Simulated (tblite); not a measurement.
C₅H₅O₂ (doublet state).
Bonds: C1–O2, O2–C3, C3–C4 (aromatic), C4–C5 (aromatic), C5–C6 (aromatic), C6–O7 (aromatic), C3–O7 (aromatic). Hydrogens: H8, H9, H10 on C1; H11 on C4; H12 on C6.

A start from a force field or distance geometry was refined with tblite 0.8.0, GFN2-xTB geometry optimisation, gas phase. Values at the start:

| coordinate | start |
| --- | --- |
| C1–O2 | 1.418 Å |
| C1–H8 | 1.095 Å |
| O2–C3 | 1.349 Å |
| C3–C4 | 1.372 Å |
| C3–O7 | 1.355 Å |
| C4–C5 | 1.421 Å |
| C4–H11 | 1.071 Å |
| C5–C6 | 1.377 Å |
| C6–O7 | 1.354 Å |
| C6–H12 | 1.083 Å |
| C1–O2–C3 | 115.3° |
| O2–C3–C4 | 131.1° |
| O2–C3–O7 | 117.7° |
| C3–C4–C5 | 105.6° |
| C3–O7–C6 | 106.5° |
| C4–C3–O7 | 111.2° |
| C4–C5–C6 | 106.1° |
| C5–C6–O7 | 110.6° |

Problem. How do these coordinates change at the GFN2-xTB level?

Solution. 
| coordinate | GFN2-xTB (Å or °) | change |
| --- | --- | --- |
| C5–C6 | 1.344 | -0.033 |
| C6–O7 | 1.373 | +0.019 |
| C6–H12 | 1.068 | -0.015 |
| C4–C5 | 1.408 | -0.013 |
| C3–O7 | 1.348 | -0.007 |
| O2–C3 | 1.342 | -0.007 |
| C4–H11 | 1.067 | -0.004 |
| C3–C4 | 1.368 | -0.004 |
| C1–O2 | 1.415 | -0.003 |
| C1–H8 | 1.093 | -0.002 |
| C4–C5–C6 | 109.8 | +3.7 |
| O2–C3–C4 | 128.2 | -2.9 |
| C5–C6–O7 | 108.2 | -2.4 |
| O2–C3–O7 | 119.8 | +2.1 |
| C3–C4–C5 | 103.4 | -2.2 |
| C4–C3–O7 | 111.9 | +0.7 |
| C1–O2–C3 | 115.6 | +0.3 |
| C3–O7–C6 | 106.6 | +0.1 |

The energy falls by 2.0 kcal/mol over 24 L-BFGS steps, the largest force on an atom goes from 2.12 to 0.006 eV/Å, and the atoms move by 0.041 Å rms after alignment. The bond that changes most is C5–C6 (ends: carbon bonded to 2 C; carbon bonded to C, O and H), which shortens by 0.033 Å. Bonds longer at the end by more than 0.005 Å: 2 of 12; shorter: 6. Rotational constants go from 7506, 2294, 1777 to 7550, 2302, 1784 MHz.

Time: under 0.1 s. Hardware: Arm Neoverse V2, one thread, on a shared host.

Its GFN2-xTB frequencies are all real (lowest 81 cm⁻¹).

The values belong to the conformer `[CH3:1][O:2][c:3]1[cH:4][c:5][cH:6][o:7]1`: C1–O2–C3–C4 180°.

These are computed values.
